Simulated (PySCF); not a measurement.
H$_{4}$Al$_{2}$Br$_{4}$N$_{2}$, singlet, at a GFN2-xTB geometry (such geometries of metal compounds can be far from the true shape). Base run: DF-BLYP/STO-3G run with PySCF.

Here is a job for PySCF.
```python
from pyscf import gto, scf, dft

mol = gto.M(
    atom='''
Al    1.393883   -0.039333   -0.060678
Al   -1.393342    0.039513    0.071941
N     0.039428    1.401616   -0.004653
H     0.018257    2.023036   -0.819040
H     0.095636    2.028416    0.803997
Br    2.515344   -0.036563    1.885186
Br    2.284729   -0.099354   -2.121161
N    -0.037552   -1.400994    0.043703
H    -0.093564   -2.048019   -0.748797
H    -0.015061   -2.001685    0.873533
Br   -2.323188    0.100311    2.115409
Br   -2.477612    0.035365   -1.894563
''',
    basis='sto-3g',
    charge=0,
    spin=0,
    verbose=4,
)

mf = dft.RKS(mol)
mf.xc = 'blyp'
mf = mf.density_fit(auxbasis='def2-universal-jkfit')
mf.kernel()
```

Variants of this job, named by their change:

| change | ΔE vs base (µEh) | grid points | electrons on the grid |
|---|---|---|---|
| base | 0.0 | 187096 | 183.99997 |
| grids.radi_method = gauss_chebyshev | 7.6 | 184600 | 183.99997 |
| grids.level = 7 | -42.5 | 889080 | 184.00000 |
| grids.level = 2 | -67.8 | 119552 | 184.00002 |
| grids.atom_grid = (75, 302) | -71.9 | 166752 | 184.00003 |
| grids.level = 1 | -82.9 | 62160 | 184.00041 |
| grids.prune = off | -0.1 | 331384 | 183.99997 |
| grids.atom_grid = (99, 590) | -56.5 | 366864 | 184.00001 |
| grids.atom_grid = (150, 974) | -48.4 | 915024 | 184.00000 |
| grids.level = 4 | -56.7 | 296712 | 184.00001 |
| grids.atom_grid = (30, 110) | -9062 | 29424 | 183.99858 |
